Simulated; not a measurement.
The gradient vanishes at this geometry of C2H8Al2.

```xyz
12

Al    -1.3248    -0.8345     0.6577
Al     1.2265    -1.1726     0.0753
C      2.3066     0.2725    -0.7299
C     -2.2504     0.8760     0.3104
H     -2.1914    -2.0245     1.3145
H      1.9661    -2.5751     0.3655
H      3.3513    -0.0152    -0.9158
H      2.3087     1.1651    -0.0815
H      1.8674     0.6002    -1.6873
H     -1.7546     1.7032     0.8460
H     -3.3096     0.8668     0.6048
H     -2.1960     1.1383    -0.7598
```
Charge 0, spin multiplicity 1.

Q: A frequency calculation with PBE/def2-TZVP, restricted follows. What does it show?

A: Saddle of order 3, 70i, 52i, 41i cm⁻¹. Harmonic wavenumbers (cm⁻¹): 70i, 52i, 41i, 69, 174, 273 (the lowest ones). The lowest imaginary mode moves mainly H5, H6, H7, H11, H9. Stepping along it and relaxing lowers the energy by 6.51 kJ/mol: the bonds are kept (that point against this one: another conformation, C–Al–Al–C torsions 91° against 0°), and the point group is then C2 (minimum). Another start of this set ends 15.99 kJ/mol lower than the final point ([CH3][AlH][CH2][AlH2]; C1).
